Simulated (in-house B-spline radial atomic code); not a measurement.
## Binding energies in the mendelevium ion Md⁶⁺

NIST's tabulated ground configuration is [Rn] 5f9; each binding energy is the energy of the ion with one electron taken from that subshell, relaxed, less that of the parent. Computed with an all-electron radial atomic-structure program (B-spline basis): Dirac-Hartree-Fock, average of configuration, Fermi nucleus of rms radius 5.89206 fm. Energies include first-order Breit, QED and recoil terms.

| subshell | X-ray name | binding energy (eV) | -ε (eV) | relaxation (eV) |
| --- | --- | --- | --- | --- |
| 1s | K | 145622 | 146762.7 | 113.0 |
| 2s | L1 | 28498.8 | 28716.6 | 66.9 |
| 3s | M1 | 7549.7 | 7620.4 | 37.9 |
| 3p1/2 | M2 | 7112 | 7184.4 | 39.8 |
| 3p3/2 | M3 | 5665.7 | 5717.3 | 35.2 |
| 3d3/2 | M4 | 4994.6 | 5045.8 | 39.3 |
| 4p1/2 | N2 | 1929 | 1955.1 | 18.1 |
| 4p3/2 | N3 | 1531.2 | 1550.4 | 15.7 |
| 4d3/2 | N4 | 1212.3 | 1230.5 | 16.2 |
| 4d5/2 | N5 | 1142 | 1158.7 | 15.6 |
| 5s | O1 | 576.3 | 585.3 | 6.9 |
| 5p1/2 | O2 | 489.7 | 498.3 | 6.6 |
| 5p3/2 | O3 | 386.8 | 392.8 | 5.3 |
| 5d3/2 | O4 | 257.5 | 262.4 | 4.7 |
| 5d5/2 | O5 | 241.9 | 246.2 | 4.3 |
| 6s | P1 | 154.2 | 155.8 | 1.1 |
| 6p1/2 | P2 | 123.3 | 124.6 | 1.0 |
| 6p3/2 | P3 | 102 | 102.7 | 0.6 |
| 5f | - | 97.56 | 100.04 | 2.68 |

Relaxation = -ε minus the binding energy without Breit, QED and recoil terms.

Emission lines follow as differences of binding energies, with λ = 12398.42 eV·Å / E:

```
 line       holes  energy (eV)  wavelength (Å)
 K-M3  1s → 3p3/2     139955.9        0.088588
L1-M3  2s → 3p3/2      22833.1           0.543
```

(1) What does it cost to remove both a 5d3/2 and a 6p1/2 electron?

## Answers

(1) 399.44 eV, which is 18.72 eV more than the two single binding energies together.

Time and hardware: 38 timed runs behind this needed 1.8 to 3 s of wall time each (median 2.5 s), on one thread (processor not recorded).
